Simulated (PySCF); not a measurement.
Screening by computed properties: pick the candidate that meets the target.

All species are isolated and taken at one optimised geometry, non-relativistic unless stated; the electronic structure was computed with PySCF and density fitting.

The conformers computed, where there is a choice (atom-mapped SMILES and torsion angles):
- `[CH3:1][C:2]#[C:3][P@@:4](=[O:5])([OH:6])[CH2:7][CH3:8]`: C3–P4–C7–C8 66°, H–O6–P4–C3 -111°
- `[CH2:1]=[CH:2][c:3]1[n:4][n:5][cH:6][c:7]([C:8]#[N:9])[n:10]1`: C1–C2–C3–N4 180°

Question: Wanted: dipole moment above 3 D (CAM-B3LYP/def2-SVPD) and electronic spatial extent ⟨r²⟩ about the centre of nuclear charge above 1600 bohr² (CAM-B3LYP/def2-SVPD), at GFN2-xTB geometries. Which candidate meets both?
A. `C[SiH]1C=CC=C1`
B. `C#CC#CC#CC#N`
C. `C=CC1=NN=CC(C#N)=N1`
D. `CC#C[P@@](=O)(O)CC`

Answer: B. Computed values:
```
            species  dipole moment  electronic spatial extent ⟨r²⟩ about the centre of nuclear charge
     C[SiH]1C=CC=C1         0.50 D                                                          704 bohr²
C=CC1=NN=CC(C#N)=N1         1.85 D                                                         1427 bohr²
 CC#C[P@@](=O)(O)CC         3.73 D                                                         1393 bohr²
       C#CC#CC#CC#N         5.33 D                                                         1736 bohr²
```

Time and hardware: 4 timed runs behind this (TDDFT CAM-B3LYP/def2-SVPD; inputs of 9 to 17 atoms) took 16 to 81 s of wall time each, on one thread of Arm Neoverse V1 or Intel Xeon Platinum 8488C (where recorded). Some hosts were shared with other jobs, which can slow a run.
